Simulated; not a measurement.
**Ligand exchange: SiH(OH)2(SiH3) + C2H8O2Si2 → Si3H8O2 + C2H6O2Si**

Species: SiH(OH)2(SiH3), singlet; C2H8O2Si2 `C=C[Si](O)(O)[SiH3]`, singlet; Si3H8O2 `O[SiH]([SiH3])O[SiH3]`, singlet; C2H6O2Si `C=C[SiH](O)O`, singlet. The partners trade H for SiH3: O–H and Si–SiH3 bonds give way to O–SiH3 and Si–H.

Shapes, held fixed at every level: PBE0-D4/def2-TZVP. Flexible molecules stand in one conformer, not always the lowest. Programs: an electronic-structure code. Electronic energies: no zero-point or thermal term.

```json
{"level": "PBE-D4/def2-TZVPP", "kind": "GGA", "ΔE (kJ/mol)": "-81.1", "less CCSD(T)/CBS estimate": "+29.2"}
{"level": "B3LYP-D4/def2-TZVPP", "kind": "global hybrid", "ΔE (kJ/mol)": "-108.2", "less CCSD(T)/CBS estimate": "+2.1"}
{"level": "PBE0-D4/def2-TZVPP", "kind": "global hybrid", "ΔE (kJ/mol)": "-91.5", "less CCSD(T)/CBS estimate": "+18.8"}
{"level": "wB97X-V/def2-TZVPP", "kind": "range-separated hybrid", "ΔE (kJ/mol)": "-105.9", "less CCSD(T)/CBS estimate": "+4.4"}
{"level": "MP2/def2-TZVPP", "kind": "perturbation theory", "ΔE (kJ/mol)": "-116.2", "less CCSD(T)/CBS estimate": "-5.9"}
{"level": "CCSD(T)/def2-TZVPP", "kind": "coupled cluster or CI", "ΔE (kJ/mol)": "-109.7", "less CCSD(T)/CBS estimate": "+0.6"}
{"level": "CCSD/def2-TZVPP", "kind": "coupled cluster or CI", "ΔE (kJ/mol)": "-113.8", "less CCSD(T)/CBS estimate": "-3.5"}
{"level": "CCSD(T)/CBS estimate", "kind": "coupled cluster or CI", "ΔE (kJ/mol)": "-110.3", "less CCSD(T)/CBS estimate": "0.0"}
```

The highest level, CCSD(T)/CBS estimate, gives ΔE = -110.3 kJ/mol; the levels span -116.2 to -81.1. The column of differences is taken from that level and isn't an error. No measured value is set beside it here. The CBS estimate extrapolates MP2 from def2-TZVPP and def2-QZVPP and adds CCSD(T) − MP2 in the triple-zeta set, cores frozen.

Time and hardware: 23 of the runs behind this (inputs of 10 to 14 atoms) took 2 s to 2.3 min of wall time each (median 6.5 s), on 2 to 4 threads of AMD EPYC 7R13 or Arm Neoverse V2 (where recorded), plus one NVIDIA H100 GPU for 9 of the runs. Some hosts and some GPUs were shared, and the program was a development build.
